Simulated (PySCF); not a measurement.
C2H5 (SMILES [CH2]C), doublet, at the geometry optimised at the base level. Base run: PBE0/6-31G, frequencies (PySCF).

PySCF was given this input:
```python
from pyscf import gto, scf, dft
from pyscf.hessian import thermo

mol = gto.Mole()
mol.atom = '''
    C    -0.025250   -0.692647   -0.014237
    C     0.011072    0.793747    0.016424
    H     0.987534   -1.132073   -0.029536
    H    -0.529073   -1.106400    0.867160
    H    -0.539872   -1.069561   -0.905860
    H     0.088891    1.331434    0.955655
    H     0.077587    1.370001   -0.900541
'''
mol.basis = '6-31g'
mol.charge = 0
mol.spin = 1
mol.verbose = 3
mol.build()

mf = dft.UKS(mol)
mf.xc = 'pbe0'
mf.kernel()
hess = mf.Hessian().kernel()
freq = thermo.harmonic_analysis(mf.mol, hess)
print('frequencies / cm-1', freq['freq_wavenumber'].round(1))
th = thermo.thermo(mf, freq['freq_au'], 298.15, 101325)
thermo.dump_thermo(mf.mol, th)
```

Variants of this job, named by their change:

```
change                                             lowest frequency (cm⁻¹, imaginary negative)  highest frequency (cm⁻¹)  ZPE (kcal/mol)  G - E (kcal/mol)  S (cal/mol/K)  symmetry number
-------------------------------------------------  -------------------------------------------  ------------------------  --------------  ----------------  -------------  ---------------
base                                                                                        99                      3302           37.94             22.71           61.4                1
pressure (Pa) = 1000000                                                                     99                      3302           37.94             24.07           56.8                1
geometry = the start, not optimised at this level                                         -268                      3430           38.10             23.41           58.3                1
temperature (K) = 100                                                                       99                      3302           37.94             33.86           49.6                1
rotations projected out = off                                                               -6                      3302           37.94             20.64           70.3                1
isotope = D at atom 3                                                                       94                      3302           36.02                 -              -                -
grids.level = 1                                                                             98                      3302           37.92             22.70           61.4                1
grids.level = 5                                                                             99                      3302           37.94             22.71           61.4                1
basis, same geometry = STO-3G                                                             -222                      3678           40.84             26.26           57.2                1
```

Harmonic values, unscaled, for an ideal gas; the base geometry was optimised at the base level, and rows that don't name a geometry use it. Imaginary modes are left out of ZPE, G and S. The start-geometry and STO-3G rows are not at a minimum of their level, and their lower S comes mostly from losing the softest mode this way. With rotations not projected out, leftover rotational motion is counted again as a very soft vibration, so that row's higher S and lower G are artefacts.

Open shells are given as the SCF converged; they aren't shown to be the lowest states, and a large step between rows can be another state.
